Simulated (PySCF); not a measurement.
Orbital gap (eV) of eight boron compounds: PBE beside ωB97X, computed with PySCF for isolated molecules in the bases named; differences from unrounded values. The eight are the first of their class met in an unordered collection, after screening for sound electronic states; none was chosen by its value. Each molecule has one DFT geometry for both levels.

```json
[
 {"molecule": "C2H6BNO2, SMILES OB(OC=C)N", "basis": "def2-TZVP", "ωB97X": "11.69", "PBE": "4.98", "difference": "-6.71"},
 {"molecule": "C₂H₇BFNO, SMILES CCNB(O)F", "basis": "def2-TZVP", "ωB97X": "12.48", "PBE": "5.84", "difference": "-6.64"},
 {"molecule": "2-methyl-1,3,2-diazaborolidine (C3H9BN2), SMILES CB1NCCN1", "basis": "def2-TZVP", "ωB97X": "11.29", "PBE": "4.89", "difference": "-6.40"},
 {"molecule": "C₄H₅BO₂, SMILES OB(C#C)C(C)=O", "basis": "def2-TZVP", "ωB97X": "9.98", "PBE": "2.93", "difference": "-7.05"},
 {"molecule": "C₄H₇BFN, SMILES CCC1=NCB1F", "basis": "def2-TZVP", "ωB97X": "10.85", "PBE": "3.73", "difference": "-7.12"},
 {"molecule": "C2H6BNO, SMILES NB1CCO1", "basis": "def2-TZVP", "ωB97X": "12.91", "PBE": "(withheld)", "difference": "(withheld)"},
 {"molecule": "C₃H₅BFNO, SMILES CB(F)/C=N/C=O", "basis": "def2-TZVP", "ωB97X": "9.69", "PBE": "(withheld)", "difference": "(withheld)"},
 {"molecule": "C3H7BO3, SMILES COB1COCO1", "basis": "def2-TZVP", "ωB97X": "12.71", "PBE": "(withheld)", "difference": "(withheld)"}
]
```

### Question
Fill in the missing entries. (Estimate from the structure and the level; the computed values follow.)

### Answer

- C₃H₅BFNO, SMILES CB(F)/C=N/C=O, PBE: 2.44
- C₃H₅BFNO, SMILES CB(F)/C=N/C=O, difference: -7.25
- C3H7BO3, SMILES COB1COCO1, PBE: 5.94
- C3H7BO3, SMILES COB1COCO1, difference: -6.77
- C2H6BNO, SMILES NB1CCO1, PBE: 6.28
- C2H6BNO, SMILES NB1CCO1, difference: -6.63

PBE lies below ωB97X in 8 and above it in 0 of the eight; the mean signed difference is -6.82 and the largest -7.25 eV.
